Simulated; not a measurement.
Kinetic energies: the exact non-interacting value of the Kohn-Sham orbitals and orbital-free approximations, as 100 (|E| - |E exact|)/|E exact|, negative where the magnitude is too small. Species: Am [Rn] 5f7 7s2; Re [Xe] 4f14 5d5 6s2; Sr [Kr] 5s2; Ga3+ [Ar] 3d10. All-electron calculation, non-relativistic Kohn-Sham, exchange-only PBE, spin-polarised, spherical densities, point nucleus. Program: a radial shooting solver on a logarithmic mesh with Libxc functionals. Every spin shell is full or empty, so the densities are truly spherical. Functionals are evaluated on that one density, not self-consistently.

| functional | Am | Re | Sr | Ga3+ |
|---|---|---|---|---|
| exact (hartree) | 27694.4 | 15783.7 | 3131.10 | 1921.08 |
| Thomas-Fermi | -4.35 | -4.75 | -5.76 | -6.27 |
| von Weizsacker | -66.59 | -63.79 | -54.48 | -51.13 |
| TF + vW | +29.06 | +31.46 | +39.76 | +42.60 |
| TF + vW/9 | -0.64 | -0.73 | -0.70 | -0.84 |
| TF + vW/5 | +2.33 | +2.49 | +3.34 | +3.50 |
| APBEK | +0.06 | +0.01 | +0.13 | 0.00 |
| revAPBEK | +0.19 | +0.16 | +0.34 | +0.24 |
| Pearson | -0.77 | -0.89 | -1.02 | -1.26 |
| LKT | +14.93 | +16.28 | +21.33 | +23.12 |
| Ernzerhof | -0.45 | -0.51 | -0.38 | -0.45 |

Run times: 4 timed runs behind this took 0.23 to 0.49 s of wall time each, on one thread (processor not recorded).
